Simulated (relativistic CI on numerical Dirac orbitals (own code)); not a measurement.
Es4+ (5f9) in a crystal field

Calculated by Dirac-Coulomb-Breit CI, KLI orbitals optimised for each configuration, model QED, valence Slater integrals scaled by 0.85, one configuration in a parametric crystal field (own radial code).

Field parameters in Wybourne normalisation; cubic f-shell fields have B⁴₄ = √(5/14) B⁴₀ and B⁶₄ = −√(7/2) B⁶₀. The field is a parameter set, without covalency.

S is read from ⟨S²⟩ = S(S + 1).

Powder χT (cm³ K mol⁻¹) by Van Vleck's formula, with temperature-independent terms:

```tsv
Field	2 K	5 K	10 K	20 K	50 K	100 K	200 K	300 K
Oh, B40 = 5500, B60 = 1700 cm⁻¹	4.01	4.31	4.8	5.8	8.52	10.7	11.8	12.2
Oh, B40 = -4080, B60 = -1040 cm⁻¹	8.95	9.03	9.16	9.43	10.2	11.2	12.1	12.4
```

Q: For Oh, B40 = -4080, B60 = -1040 cm⁻¹: what effective moment follows at 300 K?

A: μ_eff = √(8χT) = 9.96 μB. The LS value g√(J(J + 1)) of the free ion's 6H°_15/2 level is 10.65 μB. The level holds only 67 % of that term, so intermediate coupling accounts for much of any difference.
